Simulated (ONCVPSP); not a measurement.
**Building the ONCV potential for francium (PBEsol, fully relativistic).**

ONCVPSP 4.0.1 input, shortened (lines: element, Z, core and valence counts, functional; n l f; lmax; l rc ep ncon nbas qcut; lloc lpopt rc5 dvloc0; l nproj debl; icmod fcfact rcfact), PBEsol, fully relativistic:

```
  Fr 87.00   15    1  -116133      upf
    1    0    2.00
    2    0    2.00
    2    1    6.00
    3    0    2.00
    3    1    6.00
    3    2   10.00
    4    0    2.00
    4    1    6.00
    4    2   10.00
    4    3   14.00
    5    0    2.00
    5    1    6.00
    5    2   10.00
    6    0    2.00
    6    1    6.00
    7    0    1.00
    2
    0    3.50    0.00    4    7    1.70
    1    3.40    0.11    4    8    2.70
    2    3.50    0.03    3    6    3.20
    4    5    2.30    2.00
    0    2    1.90
    1    2    2.10
    2    2    2.20
    3    2.25    1.60
```

Open shells are filled in proportion to 2j + 1.

Is a potential produced?

No. ONCVPSP 4.0.1 stopped with "optimize: ERROR ps0norm > uunorm, code will stop": the continuity conditions at rc already need more norm inside rc than the all-electron wave has, so norm conservation cannot be met. It happened in the s channel.

Cost: the ONCVPSP run behind this lasted 0.47 s of wall time on one thread (processor not recorded).
